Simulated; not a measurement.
Reactions of `[NH2][Zn][CH2]C=O`.

Gas-phase electronic energies from the program, PBE0-D4/def2-TZVP geometries. CCSD(T)/CBS adds triple-zeta CCSD(T) − MP2 to the extrapolated MP2 energy (def2 sets, frozen cores). This one scheme is used for every species. For Ge outer-core shells are correlated without core-valence functions, which leaves a few kJ/mol of doubt a bond. Scalar relativity is left out up to krypton. Each species was taken in one conformer, which may not be the lowest.

Problem. Order these by ΔE at CCSD(T)/CBS, lowest first. (An estimate is asked.)
A. `[NH2][Zn][CH2]C=O` + CH₄ → `[CH3][Zn][CH2]C=O` + NH₃
B. `[NH2][Zn][CH2]C=O` + `C1N[SiH2]O1` → `O=CN1CO[SiH2]1` + `[CH3][Zn][NH2]`
C. `[NH2][Zn][CH2]C=O` + `C[O][GeH3]` → `C[O][Zn][NH2]` + `O=C[CH2][GeH3]`
D. `[NH2][Zn][CH2]C=O` + CH₃OH → `COCC=O` + `[NH2][ZnH]`
E. `[NH2][Zn][CH2]C=O` + `CCO[SiH3]` → `[NH2][Zn][O][SiH3]` + `CCCC=O`
F. `[NH2][Zn][CH2]C=O` + H₂ → `[CH3][Zn][NH2]` + `C=O`
G. `[NH2][Zn][CH2]C=O` + CH₃SH → `C[S][Zn][NH2]` + `CC=O`
H. `[NH2][Zn][CH2]C=O` + H₂O → `[NH2][Zn][OH]` + `CC=O`

Solution. E (-105.2 kJ/mol), G (-82.1 kJ/mol), B (-45.7 kJ/mol), H (-34.6 kJ/mol), F (-11.8 kJ/mol), C (+2.6 kJ/mol), A (+35.8 kJ/mol), D (+85.5 kJ/mol).

Largest T1 diagnostic: 0.017, for `[NH2][Zn][OH]`.

Wall times of runs on species here: PBE0-D4/def2-TZVP vibrational analysis (18 runs), 0.15 s to 2 min each. They ran on 2 to 4 threads of various AMD EPYC, Arm Neoverse and Intel Xeon processors (where recorded). Some shared hosts; development build.
